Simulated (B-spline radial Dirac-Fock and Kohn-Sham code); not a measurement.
**How the binding energies of Co²⁺ add up**

System: cobalt as Co²⁺, configuration [Ar] 3d7, inside a Watson sphere of charge -2 and radius 2.7 Å (a model of the Madelung potential; inside it an electron's potential energy is raised by 10.7 eV); nuclear rms radius 3.7875 fm (A = 59).

Model: ΔSCF Dirac-Fock with Breit, self-energy and vacuum polarisation, finite nucleus, configuration average. Program: an atomic code on a B-spline grid. The model has no electron correlation. Energies are counted from the vacuum level.

All terms are in eV, carry their sign (relaxation lowers the binding energy) and add up to the binding energy; ⟨r⟩ is the mean radius of the orbital in the initial state.

```csv
subshell,−ε (Koopmans),relaxation,Breit,QED,binding energy,⟨r⟩ (bohr)
1s,7789.0,-43.00,-8.75,-4.09,7733.1,0.056
2s,973.9,-19.97,-0.59,-0.41,952.9,0.254
2p1/2,841.5,-21.66,-1.02,0.05,818.9,0.222
2p3/2,826.5,-21.42,-0.65,0.02,804.4,0.225
3s,134.1,-4.69,-0.06,-0.06,129.3,0.775
3p1/2,92.20,-4.33,-0.10,0.01,87.77,0.812
3p3/2,90.22,-4.22,-0.05,0.00,85.95,0.821
3d,25.63,-3.17,0.01,0.00,22.46,1.004
```

For the deepest level, K (1s), the Breit terms make up -0.113 % of the binding energy, QED -0.053 % and orbital relaxation -0.556 %.

Values without a named source are computed, but for edge energies of neutral atoms, which are taken from tables.
